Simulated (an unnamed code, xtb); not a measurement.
One start relaxed at several levels (xtb for GFN2-xTB, else the unnamed code in def2-SVP; the unnamed code runs unrestricted): Al(OEt)2, ligands placed rigidly round Al1: bent 90.

```xyz
17

Al    -0.2215    -1.8497    -1.4776
O      0.0794    -0.2165    -1.4610
C      0.2756     1.1718    -1.4788
C     -1.0424     1.9061    -1.6794
H      0.7302     1.4704    -0.5282
H      0.9686     1.4154    -2.2914
H     -1.7158     1.6978    -0.8510
H     -0.8691     2.9787    -1.7374
H     -1.5141     1.5704    -2.6006
O      0.2031    -1.9443     0.1242
C      0.5772    -1.9360     1.4773
C      0.2667    -0.5928     2.1253
H      0.0356    -2.7370     1.9949
H      1.6523    -2.1428     1.5441
H     -0.8042    -0.4104     2.1157
H      0.6185    -0.5846     3.1523
H      0.7599     0.2032     1.5715
```
Charge 0, spin multiplicity 2.

Bonds are judged by distance (1.2 times the sum of covalent radii, 1.32 for bridging hydrogen, 1.5 where pieces are held stiffly; atoms across a flat four-ring of two O, N, S or halogen bridges, and doubly bridged s-block atoms, are not joined).

The multiplicity alone is fixed; the levels may sit in different spatial states.

| level | first stationary point | lowering from it (kcal/mol) | final structure | point group | Al–O bonds (Å) | C–C bonds (Å) | C–O bonds (Å) | lowest mode (cm⁻¹) | rough cost (core-s, shared machine) |
|---|---|---|---|---|---|---|---|---|---|
| GFN2-xTB | very flat minimum (lowest mode 4i cm⁻¹; its symmetry is not resolved) | 0.0 | same bonds, bent, 167° | C1 | 1.662 to 1.663 | 1.522 | 1.404 | 4i | - |
| PBE | minimum | 0.0 | same bonds, bent, 128° | C1 | 1.711 to 1.717 | 1.526 | 1.403 to 1.407 | 23 | 2000 |
| PBE0 | minimum | 0.0 | ? | C1 | ? | ? | ? | 22 | 3000 |

Problem. Estimate the withheld PBE0 entries.

Solution. 
- PBE0, final structure: same bonds, bent, 126°
- PBE0, Al–O bonds (Å): 1.693 to 1.696
- PBE0, C–C bonds (Å): 1.517
- PBE0, C–O bonds (Å): 1.389 to 1.391

GFN2-xTB: This xTB method has no spin polarisation; the multiplicity only sets the occupations.
PBE: Another start of this set ends 2.63 kcal/mol lower at this level (bent, 115°; that end against this one: sorted bond angles differing by up to 13°; C–O–Al–O torsions 174/175° against 8/12°; C2).
PBE, PBE0: At the end point <S²> = 0.75.
PBE0: Another start of this set ends 1.82 kcal/mol lower at this level (bent, 117°; that end against this one: sorted bond angles differing by up to 11°; C–O–Al–O torsions 176° against 3/7°; C2).
